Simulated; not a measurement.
Reactions of C4H6F4 (`FCC(F)CC(F)F`).

Program: an electronic-structure code. Geometries: PBE0-D4/def2-TZVP. ΔE: electronic, gas phase. CBS: MP2 limit from def2 TZ/QZ plus the TZ coupled-cluster correction, frozen cores. This one scheme is used for every species. DFT in def2-TZVPP. B3LYP here is the variant with VWN-RPA as its local correlation; programs differ in this. One conformer a species, not always the lowest.

```tsv
reaction	CCSD(T)/CBS(def2) (kcal/mol)
`FCC(F)CC(F)F` → `C[C@H](F)[C@H](F)C(F)F`	?
`FCC(F)CC(F)F` → `CC(F)(F)CC(F)F`	-13.2
`FCC(F)CC(F)F` + NH₃ → `NCC(F)F` + `FCCF`	11.4
`FCC(F)CC(F)F` + `OC(F)F` → `FCC(F)OC(F)F` + `CC(F)F`	5.9
`FCC(F)CC(F)F` → `FCC(F)CF` + `[CH]F`	101.2
`FCC(F)CC(F)F` → `F[C]F` + `CC(F)CF`	60.5
`FCC(F)CC(F)F` + H–F → `FCC(F)CF` + `FCF`	?
`FCC(F)CC(F)F` → `FC[C@@H](F)[C@H](F)CF`	10.8
`FCC(F)CC(F)F` + `CCO` → `CCOC(F)F` + `CC(F)CF`	-2.2
`FCC(F)CC(F)F` + CH₃OH → `COC(F)F` + `CC(F)CF`	?
```

Q: Fill in the missing values. (Estimate.)

A: the program gave: `FCC(F)CC(F)F` → `C[C@H](F)[C@H](F)C(F)F`: +0.8 kcal/mol; `FCC(F)CC(F)F` + H–F → `FCC(F)CF` + `FCF`: +18.9 kcal/mol; `FCC(F)CC(F)F` + CH₃OH → `COC(F)F` + `CC(F)CF`: -1.8 kcal/mol.

Largest T1 diagnostic: 0.018, for `[CH]F`.

Wall times of runs on species here: PBE0-D4/def2-TZVP vibrational analysis (17 runs), 1.2 s to 3.9 min each. They ran on 2 to 4 threads of AMD EPYC 7R13 or Arm Neoverse V2 (where recorded), plus one NVIDIA H100 GPU for 4 of the runs. Some shared hosts and GPUs; development build.
